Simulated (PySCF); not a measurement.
Calculation: PySCF 2.14.0 with PBE-D3(BJ)/def2-TZVP // PBE0-D3(BJ)/def2-SVP. Gas-phase values, no solvent. Delta-SCF ions had no search for a lower state. Excitations are Tamm–Dancoff values on a coarser integration grid. The basis has no diffuse functions, so Rydberg states are missing or too high.

Reference species (SMILES): `c1ccc2occc2c1` (neutral, multiplicity 1).

| Item | Value |
|---|---|
| hole reorganisation energy (four-point) | 0.294 eV |
| vertical ionisation energy (Delta-SCF) | 8.17 eV |
| T1 excitation (TDA) | 3.50 eV |
| HOMO–LUMO gap | 4.00 eV |

Changed species: `CB1C=Cc2ccccc21` (E = B(C); the reference has E = O).

### Question
Give the shifts of the hole reorganisation energy (four-point), vertical ionisation energy (Delta-SCF), T1 excitation (TDA) and HOMO–LUMO gap.

### Answer
the hole reorganisation energy (four-point) hardly moves; the vertical ionisation energy (Delta-SCF) decreases by 0.17 eV, to 8.00 eV; the T1 excitation (TDA) falls by 1.51 eV, to 1.99 eV; the HOMO–LUMO gap decreases by 1.70 eV, to 2.30 eV.
